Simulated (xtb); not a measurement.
xtb input (GFN2-xTB):

```bash
xtb mol.xyz --gfn 2 --ohess tight --chrg 0 --uhf 1
```
mol.xyz:
```
6

B      0.54028766    -0.62836607     0.82953816
F      1.85210638    -0.64851750     0.52235292
C     -0.44936371     0.17834619    -0.10701675
H     -1.42289818     0.27472074     0.24155387
H     -0.52165507    -0.39121798    -1.05675754
H     -0.06488532     1.15007280    -0.41199897
```

Output:

```
           -------------------------------------------------
          |                Calculation Setup                |
           -------------------------------------------------

           -------------------------------------------------
          |                 G F N 2 - x T B                 |
           -------------------------------------------------

        Reference                      10.1021/acs.jctc.8b01176
      * Hamiltonian:
        H0-scaling (s, p, d)           1.850000    2.230000    2.230000
        zeta-weighting                 0.500000
      * Dispersion:
        s8                             2.700000
        a1                             0.520000
        a2                             5.000000
        s9                             5.000000
      * Repulsion:
        kExp                           1.500000    1.000000
        rExp                           1.000000
      * Coulomb:
        alpha                          2.000000
        third order                    shell-resolved
        anisotropic                    true
        a3                             3.000000
        a5                             4.000000
        cn-shift                       1.200000
        cn-exp                         4.000000
        max-rad                        5.000000

          ...................................................
          :                      SETUP                      :
          :.................................................:
          :  # basis functions                  15          :
          :  # atomic orbitals                  15          :
          :  # shells                            9          :
          :  # electrons                        17          :
          :  max. iterations                   250          :
          :  Hamiltonian                  GFN2-xTB          :
          :  restarted?                      false          :
          :  GBSA solvation                  false          :
          :  PC potential                    false          :
          :  electronic temp.          300.0000000     K    :
          :  accuracy                    1.0000000          :
          :  -> integral cutoff          0.2500000E+02      :
          :  -> integral neglect         0.1000000E-07      :
          :  -> SCF convergence          0.1000000E-05 Eh   :
          :  -> wf. convergence          0.1000000E-03 e    :
          :  Broyden damping             0.4000000          :
          :  net charge                          0          :
          :  unpaired electrons                  1          :
          ...................................................

 iter      E             dE          RMSdq      gap      omega  full diag
   1     -9.5965189 -0.959652E+01  0.716E+00    1.34       0.0  T
   2     -9.6499193 -0.534004E-01  0.476E+00    1.41       1.0  T
   3     -9.6503054 -0.386117E-03  0.178E+00    1.68       1.0  T
   4     -9.6559724 -0.566704E-02  0.543E-01    1.87       1.0  T
   5     -9.6568286 -0.856113E-03  0.286E-01    1.83       1.0  T
   6     -9.6572448 -0.416253E-03  0.759E-02    1.84       1.0  T
[...]

      molecular mass/u    :       44.8439894
   center of mass at/Å    :        0.7428751      -0.3604981       0.3497017
  moments of inertia/u·Å² :        0.7435313E+01   0.5730144E+02   0.6163990E+02
rotational constants/cm⁻¹ :        0.2267239E+01   0.2941921E+00   0.2734857E+00

 * 5 selected distances

     #   Z          #   Z                                           value/Å
     1   5 B        2   9 F                                       1.3193129
     1   5 B        3   6 C                                       1.5776815 (max)
     3   6 C        4   1 H                                       1.0859177 (min)
     3   6 C        5   1 H                                       1.0907855
     3   6 C        6   1 H                                       1.0908362

 * 3 distinct bonds (by element types)

   Z      Z             #   av. dist./Å        max./Å        min./Å
   1 H    6 C           3     1.0891798     1.0908362     1.0859177
   5 B    6 C           1     1.5776815     1.5776815     1.5776815
   5 B    9 F           1     1.3193129     1.3193129     1.3193129

           -------------------------------------------------
          |               Frequency Printout                |
           -------------------------------------------------
 projected vibrational frequencies (cm⁻¹)
eigval :       -0.00    -0.00    -0.00     0.00     0.00     0.00
eigval :       79.10   357.36   691.19   871.84   958.86  1273.01
eigval :     1351.48  1459.51  1476.91  2984.43  2987.97  3049.56
 reduced masses (amu)
   1: 10.85   2: 14.54   3: 16.81   4: 15.45   5:  9.83   6:  7.43   7:  4.95   8: 11.47
   9:  3.06  10:  6.49  11:  9.40  12: 12.87  13:  2.88  14:  1.68  15:  1.66  16:  1.94
  17:  1.54  18:  1.68
 IR intensities (km·mol⁻¹)
   1:  0.85   2:  0.07   3:  0.29   4:  0.10   5:  0.34   6:  0.26   7:  2.76   8:  6.47
   9: 19.05  10:  8.04  11: 77.49  12:276.67  13: 11.83  14:  3.87  15:  2.26  16: 11.60
  17: 14.21  18: 25.76
 Raman intensities (Ä⁴*amu⁻¹)
   1:  0.00   2:  0.00   3:  0.00   4:  0.00   5:  0.00   6:  0.00   7:  0.00   8:  0.00
   9:  0.00  10:  0.00  11:  0.00  12:  0.00  13:  0.00  14:  0.00  15:  0.00  16:  0.00
  17:  0.00  18:  0.00
 output can be read by thermo (or use thermo option).
 writing <g98.out> molden fake output.
Molecule has the following symmetry elements: (sigma)
It seems to be the Cs point group
 recommended (thermochemical) frequency scaling factor: 1.0
           -------------------------------------------------
          |             Thermodynamic Functions             |
           -------------------------------------------------

cs  symmetry found (for desy threshold:  0.10E+00) used in thermo

          ...................................................
          :                      SETUP                      :
          :.................................................:
          :  # frequencies                          12      :
          :  # imaginary freq.                       0      :
          :  linear?                             false      :
          :  only rotor calc.                    false      :
          :  symmetry                               cs      :
          :  rotational number                       1      :
          :  scaling factor                  1.0000000      :
          :  rotor cutoff                   50.0000000 cm⁻¹ :
          :  imag. cutoff                  -20.0000000 cm⁻¹ :
          :.................................................:

    mode    ω/cm⁻¹     T·S(HO)/kcal·mol⁻¹    T·S(FR)/kcal·mol⁻¹   T·S(vib)
   ------------------------------------------------------------------------
       1     79.10    -1.16670 ( 86.23%)    -0.91918 ( 13.77%)    -1.13262
   ------------------------------------------------------------------------

   temp. (K)  partition function   enthalpy   heat capacity  entropy
                                   cal/mol     cal/K/mol   cal/K/mol   J/K/mol
 298.15  VIB   4.10                  866.543      5.655      5.596
         ROT  0.124E+05              888.752      2.981     21.708
         INT  0.507E+05             1755.295      8.636     27.304
         TR   0.291E+27             1481.254      4.968     37.311
         TOT                        3236.5489    13.6037    64.6145   270.3472

       T/K    H(0)-H(T)+PV         H(T)/Eh          T*S/Eh         G(T)/Eh
   ------------------------------------------------------------------------
    298.15    0.515777E-02    0.451196E-01    0.307004E-01    0.144192E-01
   ------------------------------------------------------------------------

         :::::::::::::::::::::::::::::::::::::::::::::::::::::
         ::                  THERMODYNAMIC                  ::
         :::::::::::::::::::::::::::::::::::::::::::::::::::::
         :: total free energy          -9.565214093847 Eh   ::
         ::.................................................::
         :: total energy               -9.579633245970 Eh   ::
         :: zero point energy           0.039961829455 Eh   ::
         :: G(RRHO) w/o ZPVE           -0.025542677332 Eh   ::
         :: G(RRHO) contrib.            0.014419152123 Eh   ::
         :::::::::::::::::::::::::::::::::::::::::::::::::::::

optimized geometry written to: xtbopt.xyz

           -------------------------------------------------
          | TOTAL ENERGY               -9.579633245970 Eh   |
          | TOTAL ENTHALPY             -9.534513647547 Eh   |
          | TOTAL FREE ENERGY          -9.565214093847 Eh   |
          | GRADIENT NORM               0.000364676441 Eh/α |
          | HOMO-LUMO GAP               1.864552843325 eV   |
           -------------------------------------------------

------------------------------------------------------------------------
------------------------------------------------------------------------
 total:
 SCF:
 ANC optimizer:
 analytical hessian:
Note: The following floating-point exceptions are signalling: IEEE_DENORMAL
normal termination of xtb
```
